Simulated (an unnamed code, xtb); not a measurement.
Breaking the C1–Ga2 bond in CH5Ga (SMILES [CH3][GaH2]) (multiplicity 1 held, fragments rigid). Energies count from the point at 1.979 Å.
Geometry at that point (charge 0, multiplicity 1):
```xyz
7

C     -1.561    -0.123     0.001
Ga     0.413     0.030    -0.001
H     -1.989     0.499    -0.788
H     -1.901    -1.149    -0.131
H     -1.954     0.255     0.949
H      1.084     1.455     0.052
H      1.335    -1.246    -0.047
```

Restricted levels (R-, RO-) in cc, def2 and unpolarised 6-31G sets keep to the state of the molecule at rest. Unrestricted levels (U-) break spin symmetry where that is lower. Active spaces are followed from a long bond inwards. Left out are points that failed, MP2 points that dive below the minimum, coupled-cluster points behind a jump of the amplitudes or a sharp parting from full CI or MRCI, small-basis points behind a change of solution, and semi-empirical points at long bonds. Of the coupled-cluster curves, these end over 12 kcal/mol above U-CCSD(T), on another limit or by the restricted method's failure: R-CCSD/cc-pVDZ. Curves can end on different states.

Correlated levels freeze the cores. Filled d and f shells under p-block atoms count as core.

Run with the unnamed code (Gaussian orbitals); xtb for the GFN methods. Each number belongs to the level named beside it. The GFN methods have no spin term and hold the electronic entropy of 300 K.

Energies in kcal/mol.

```json
[
 {"R (Å)": "1.584", "GFN2-xTB": "62.9", "U-HF/cc-pVDZ": "54.9", "U-SCS-MP2/cc-pVDZ": "55.3", "R-CCSD/cc-pVDZ": "55.2", "CASSCF(2,2)/cc-pVDZ": "57.5", "FIC-MRCISD+Q on CASSCF(2,2)/cc-pVDZ": "55.6"},
 {"R (Å)": "1.781", "GFN2-xTB": "12.1", "U-HF/cc-pVDZ": "10.4", "U-SCS-MP2/cc-pVDZ": "10.8", "R-CCSD/cc-pVDZ": "10.8", "CASSCF(2,2)/cc-pVDZ": "___", "FIC-MRCISD+Q on CASSCF(2,2)/cc-pVDZ": "11.0"},
 {"R (Å)": "1.979", "GFN2-xTB": "0.0", "U-HF/cc-pVDZ": "0.0", "U-SCS-MP2/cc-pVDZ": "0.0", "R-CCSD/cc-pVDZ": "0.0", "CASSCF(2,2)/cc-pVDZ": "0.0", "FIC-MRCISD+Q on CASSCF(2,2)/cc-pVDZ": "0.0"},
 {"R (Å)": "2.177", "GFN2-xTB": "2.3", "U-HF/cc-pVDZ": "4.8", "U-SCS-MP2/cc-pVDZ": "4.1", "R-CCSD/cc-pVDZ": "4.0", "CASSCF(2,2)/cc-pVDZ": "2.9", "FIC-MRCISD+Q on CASSCF(2,2)/cc-pVDZ": "3.8"},
 {"R (Å)": "2.375", "GFN2-xTB": "10.6", "U-HF/cc-pVDZ": "16.1", "U-SCS-MP2/cc-pVDZ": "14.4", "R-CCSD/cc-pVDZ": "14.2", "CASSCF(2,2)/cc-pVDZ": "11.8", "FIC-MRCISD+Q on CASSCF(2,2)/cc-pVDZ": "13.8"},
 {"R (Å)": "2.672", "GFN2-xTB": "27.2", "U-HF/cc-pVDZ": "36.8", "U-SCS-MP2/cc-pVDZ": "36.7", "R-CCSD/cc-pVDZ": "32.7", "CASSCF(2,2)/cc-pVDZ": "___", "FIC-MRCISD+Q on CASSCF(2,2)/cc-pVDZ": "31.6"},
 {"R (Å)": "2.969", "GFN2-xTB": "44.1", "U-HF/cc-pVDZ": "49.7", "U-SCS-MP2/cc-pVDZ": "62.4", "R-CCSD/cc-pVDZ": "50.2", "CASSCF(2,2)/cc-pVDZ": "42.7", "FIC-MRCISD+Q on CASSCF(2,2)/cc-pVDZ": "48.0"},
 {"R (Å)": "3.464", "GFN2-xTB": "67.6", "U-HF/cc-pVDZ": "57.3", "U-SCS-MP2/cc-pVDZ": "76.9", "R-CCSD/cc-pVDZ": "72.1", "CASSCF(2,2)/cc-pVDZ": "59.2", "FIC-MRCISD+Q on CASSCF(2,2)/cc-pVDZ": "66.8"},
 {"R (Å)": "3.959", "GFN2-xTB": "83.1", "U-HF/cc-pVDZ": "59.2", "U-SCS-MP2/cc-pVDZ": "80.7", "R-CCSD/cc-pVDZ": "84.9", "CASSCF(2,2)/cc-pVDZ": "66.8", "FIC-MRCISD+Q on CASSCF(2,2)/cc-pVDZ": "75.8"},
 {"R (Å)": "4.553", "GFN2-xTB": "92.6", "U-HF/cc-pVDZ": "59.8", "U-SCS-MP2/cc-pVDZ": "81.9", "R-CCSD/cc-pVDZ": "92.2", "CASSCF(2,2)/cc-pVDZ": "69.9", "FIC-MRCISD+Q on CASSCF(2,2)/cc-pVDZ": "79.4"},
 {"R (Å)": "5.344", "GFN2-xTB": "left out", "U-HF/cc-pVDZ": "59.9", "U-SCS-MP2/cc-pVDZ": "82.3", "R-CCSD/cc-pVDZ": "95.7", "CASSCF(2,2)/cc-pVDZ": "___", "FIC-MRCISD+Q on CASSCF(2,2)/cc-pVDZ": "80.5"},
 {"R (Å)": "6.334", "GFN2-xTB": "97.0", "U-HF/cc-pVDZ": "60.0", "U-SCS-MP2/cc-pVDZ": "82.3", "R-CCSD/cc-pVDZ": "97.0", "CASSCF(2,2)/cc-pVDZ": "70.9", "FIC-MRCISD+Q on CASSCF(2,2)/cc-pVDZ": "80.7"}
]
```

Fill in the missing entries.


- 5.344, CASSCF(2,2)/cc-pVDZ: 70.8
- 1.781, CASSCF(2,2)/cc-pVDZ: 11.9
- 2.672, CASSCF(2,2)/cc-pVDZ: 28.0

Doubts at one or more of the structures used: a spin-contaminated determinant (U-HF/cc-pVDZ, U-SCS-MP2/cc-pVDZ); a restricted determinant that unrestricted orbitals would lower (R-CCSD/cc-pVDZ); other coupled-cluster roots lie near (R-CCSD/cc-pVDZ).

The unnamed code is a program for electronic structure.
